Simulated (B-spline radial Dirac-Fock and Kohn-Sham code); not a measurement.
What relativity does to the binding energies of Rn²⁵⁺

System: the Rn²⁵⁺ ion, configuration [Kr] 4d10 4f14 5s1.

Both columns are ΔSCF binding energies of the configuration average from an atomic code on a B-spline grid: non-relativistic Hartree-Fock with a point nucleus, and Dirac-Fock with a finite nucleus and the Coulomb interaction alone, averaged over the two j levels with weights 2j+1.

```csv
shell,Hartree-Fock (eV),Dirac-Fock (eV),shift (eV),shift (%)
1s,88487.1,99670.9,+11183.75,+12.64
2s,15759.1,18815.6,+3056.54,+19.40
2p,15207.0,16258.4,+1051.33,+6.91
3s,4376.7,5162.5,+785.87,+17.96
3p,4111.6,4418.1,+306.53,+7.46
3d,3623.0,3608.8,-14.18,-0.39
4p,1405.7,1490.5,+84.80,+6.03
4d,1184.2,1185.1,+0.85,+0.07
4f,880.2,863.4,-16.80,-1.91
5s,710.3,776.3,+66.00,+9.29
```

Relativity binds 1s, 2s, 2p, 3s, 3p, 4p, 4d, 5s more strongly, among those listed most of all 2s in relative terms, and 3d, 4f more weakly, because the contracted s and p shells screen the nucleus better.

Values without a named source are computed, but for edge energies of neutral atoms, which are taken from tables.
